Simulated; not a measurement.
A structure relaxed at PBE0-D4/def2-TZVP, charge 0, multiplicity 1:

Cartesian coordinates in Å:
```
O 1.747 0.439 0.216
C 0.863 0.681 -0.808
F 1.005 -0.287 -1.815
B -0.622 0.484 -0.264
Si -1.116 -1.056 0.946
Cl -1.817 1.653 -0.748
H 2.634 0.705 -0.046
H 1.057 1.640 -1.304
H -0.187 -2.204 0.804
H -1.056 -0.554 2.348
H -2.508 -1.502 0.671
```

Give its formula and SMILES.

CH5BClFOSi, `OC(F)B([SiH3])Cl`.

Summarise the bond lengths by kind.

1 × C–O 1.375 Å; 1 × H–O 0.963 Å; 1 × C–F 1.404 Å; 1 × B–C 1.594 Å; 1 × C–H 1.097 Å; 1 × B–Si 2.020 Å; 1 × B–Cl 1.740 Å; 3 × H–Si 1.484 to 1.490 Å.

Results of the Gaussian-basis code of the program.

Wall time of a run on this molecule (11 atoms): PBE0-D4/def2-TZVP relaxation, 2.3 min. It ran on 4 threads of Arm Neoverse V1. The host was shared with other jobs. The program was a development build.
